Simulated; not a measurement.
The gradient vanishes at this geometry of [iminoborane]+ (point group Cs).

```xyz
4

B      0.8335    -0.4309    -0.3647
N     -0.7251    -0.2554    -0.2520
H      1.3622     0.3788     0.3822
H     -1.4706     0.3075     0.2345
```
Charge +1, spin multiplicity 4.

Q: Minimum or saddle, according to PBE/6-31G, unrestricted?

A: Minimum. Modes (cm⁻¹): 586, 702, 848, 966, 2447, 3187. At this level the state lies 366.0 kJ/mol above the end found at multiplicity 2. At this point <S²> = 3.75.
